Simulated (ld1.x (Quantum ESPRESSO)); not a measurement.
**Building the TM potential for U (Z = 92) (PBE, non-relativistic).**

| Quantity | Value |
| --- | --- |
| Element | uranium |
| Generator | ld1.x (Quantum ESPRESSO) 7.5 |
| Type | norm-conserving Troullier–Martins (Kleinman–Bylander form) |
| Functional | PBE |
| Relativity | non-relativistic |
| Frozen core | [Xe] 4f14 5d10 6s2 |
| Valence charge | 12 |
| Reference configuration | 5f2 6p6 6d2 7s2 7p0 |
| Partial waves | 7s (bound): rc 3.45 bohr; 6p (bound): rc 3.00 bohr; 5f (bound): rc 1.10 bohr; 6d (bound): rc 2.25 bohr |
| Local potential | the d channel |
| Core correction | Bessel-smoothed model core inside 0.80 bohr |

Question: Does the generator finish with these settings?

Answer: Yes, a potential is produced.

Question: Estimate the cutoffs (Ry, on a coarse ladder) from which the occupation-weighted sum of valence levels, in a spherical-Bessel basis at the reference potential, stays within 10 and 1 mRy of its value at 400 Ry.

Answer: 140 Ry and 160 Ry.

Question: Does the potential have ghost states?

Answer: Ghost state, extra bound levels that the all-electron valence spectrum of the same l lacks: s at -11.5 eV. A true bound ghost makes a file unfit for plane-wave use.

Question: Which valence shell sets the plane-wave cutoff?

Answer: 5f: its level needs 160 Ry to come within 1 mRy, against 18 Ry for 6d.

Its largest configuration-test error is -492 meV (5f3 6p6 6d0 7s0 7p0). 3 of 7 tests not solved or not reliable. Not counted: 5f3 6p6 6d1 7s2 7p0 (solver errors, printed error -875 eV); 5f4 6p6 6d0 7s1 7p0 (solver errors, printed error -949 eV).

The calculation behind this needed 2.3 s of wall time on one thread (processor not recorded).
